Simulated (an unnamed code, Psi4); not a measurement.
Relaxed torsion scan: C₂H₂O₄, SMILES O=C(C(O)=O)O. Scanned: dihedral O3–C2–O1–H7; all other coordinates were relaxed at B3LYP-D3(BJ)/def2-SVP. Points at φ and −φ are mirror images.

Atom numbering (GFN2-xTB optimised geometry, Å):
```
8

O     -1.0107     0.8484    -1.1535
C     -0.7307     0.2481    -0.0078
O     -1.5016     0.1011     0.8968
C      0.7328    -0.2419     0.0106
O      1.0053    -0.8650     1.1459
O      1.5100    -0.0760    -0.8854
H     -1.9310     1.1610    -1.1720
H      1.9262    -1.1756     1.1654
```

B3LYP/def2-TZVP // B3LYP-D3(BJ)/def2-SVP (Psi4); CCSD(T)/cc-pVTZ = unnamed code with CCSD(T) on RHF/cc-pVTZ, frozen core // B3LYP-D3(BJ)/def2-SVP.

Energies relative to the lowest point of each profile, in mEh:

```json
[
 {"φ / °": "-150", "B3LYP/def2-TZVP": "4.5"},
 {"φ / °": "-120", "B3LYP/def2-TZVP": "14.4"},
 {"φ / °": "-90", "B3LYP/def2-TZVP": "20.3"},
 {"φ / °": "-60", "B3LYP/def2-TZVP": "16.1"},
 {"φ / °": "-30", "B3LYP/def2-TZVP": "6.9"},
 {"φ / °": "0", "B3LYP/def2-TZVP": "2.4"},
 {"φ / °": "30", "B3LYP/def2-TZVP": "6.9"},
 {"φ / °": "60", "B3LYP/def2-TZVP": "16.1"},
 {"φ / °": "90", "B3LYP/def2-TZVP": "20.3"},
 {"φ / °": "120", "B3LYP/def2-TZVP": "14.4"},
 {"φ / °": "150", "B3LYP/def2-TZVP": "4.5"},
 {"φ / °": "180", "B3LYP/def2-TZVP": "0.0"}
]
```

### Question
Estimate the CCSD(T)/cc-pVTZ values at these points.

### Answer
-150: 4.6; -120: 14.5; -90: 20.3; -60: 16.2; -30: 7.1; 0: 2.6; 30: 7.1; 60: 16.2; 90: 20.3; 120: 14.5; 150: 4.6; 180: 0.0 (mEh).
